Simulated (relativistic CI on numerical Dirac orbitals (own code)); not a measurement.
# Calculated levels, Bh104+

These numbers are calculated, not measured: Dirac-Coulomb-Breit CI, separate exchange-only KLI orbitals for each configuration, model QED, unscaled Slater integrals (own radial code, finite nucleus).

Configurations in the expansion (outside the closed core 1s2): 2s, 2p, 3s, 3p, 3d, 4s, 4p, 4d, 4f, 5s, 5p, 5d, 5f, 5g. Levels of other configurations are missing.

The lowest level is 2s 2S_1/2, with 100 % of that term; Hund's rules for 2s give 2S with J = 1/2, in agreement.

```
No.  Configuration  Term    J   E (Ry)    %  Next component (%)  Lifetime (s)  jj configuration (%)
  1             2s    2S  1/2     0.00  100                                                2s (100)
  2             2p   2P°  1/2    24.34  100                          6.26e-11           2p1/2 (100)
  3             2p   2P°  3/2   691.46  100                          1.89e-15           2p3/2 (100)
  4             3s    2S  1/2  2061.90  100                          4.39e-16              3s (100)
  5             3p   2P°  1/2  2067.59  100                          2.13e-16           3p1/2 (100)
  6             3p   2P°  3/2  2267.22  100                          6.16e-16           3p3/2 (100)
  7             3d    2D  3/2  2267.68  100                          1.03e-16           3d3/2 (100)
  8             3d    2D  5/2  2312.24  100                          1.28e-16           3d5/2 (100)
  9             4s    2S  1/2  2749.43  100                          6.96e-16              4s (100)
 10             4p   2P°  1/2  2751.58  100                          3.81e-16           4p1/2 (100)
 11             4p   2P°  3/2  2834.25  100                          9.32e-16           4p3/2 (100)
 12             4d    2D  3/2  2834.47  100                          2.32e-16           4d3/2 (100)
 13             4f   2F°  5/2  2853.47  100                          5.32e-16           4f5/2 (100)
 14             4d    2D  5/2  2853.51  100                          2.93e-16           4d5/2 (100)
 15             4f   2F°  7/2  2862.34  100                          5.73e-16           4f7/2 (100)
 16             5s    2S  1/2  3054.52  100                          1.17e-15              5s (100)
 17             5p   2P°  1/2  3055.56  100                          6.73e-16           5p1/2 (100)
 18             5p   2P°  3/2  3097.12  100                          1.52e-15           5p3/2 (100)
 19             5d    2D  3/2  3097.24  100                          4.44e-16           5d3/2 (100)
 20             5f   2F°  5/2  3106.98  100                          1.01e-15           5f5/2 (100)
 21             5d    2D  5/2  3107.00  100                          5.62e-16           5d5/2 (100)
 22             5g    2G  7/2  3111.54  100                          1.82e-15           5g7/2 (100)
 23             5f   2F°  7/2  3111.55  100                          1.09e-15           5f7/2 (100)
 24             5g    2G  9/2  3114.21  100                          1.88e-15           5g9/2 (100)
```

Energies count from the lowest computed level; ° marks odd parity; lifetimes are radiative, by E1, M1, E2, M2 decay to levels of this space only. Filled j subshells are mostly left out of the jj labels.

The mean weight of the leading LS term, summed over parents, in these 24 levels is 100 %, and that of the leading jj configuration (from the same eigenvectors) 100 %.

At this charge energies of transitions that change n are usually good to better than 1 %, and those within a shell (Δn = 0) to a few per cent.

Cost: the run behind this took 0.69 s (wall time) on one thread (processor not recorded).
